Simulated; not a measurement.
(BeO)4 cube (Be₄O₄). The state is a singlet with charge 0. Geometry relaxed at B3LYP-D4/def2-SVP.

```xyz
8

Be    0.871   -0.117   -0.918
O    -0.693   -0.054   -1.352
Be   -0.663    1.069   -0.179
O     0.941    1.193    0.040
Be    0.579    0.045    1.130
O     0.794   -1.279    0.214
Be   -0.787   -0.997   -0.033
O    -1.042    0.140    1.098
```

(1) Estimate the harmonic wavenumbers at RKS B3LYP-D4/def2-SVP (unscaled). Is this a minimum?

Answers

(1) 524, 524, 576, 576, 576, 587, 587, 587, 676, 676, 759, 788, 788, 788, 972, 972, 972, 1016 cm⁻¹. Yes, no mode is imaginary beyond noise. Zero-point energy 77.4 kJ/mol. It took 45 s on 4 threads of Arm Neoverse V1 on a shared host.
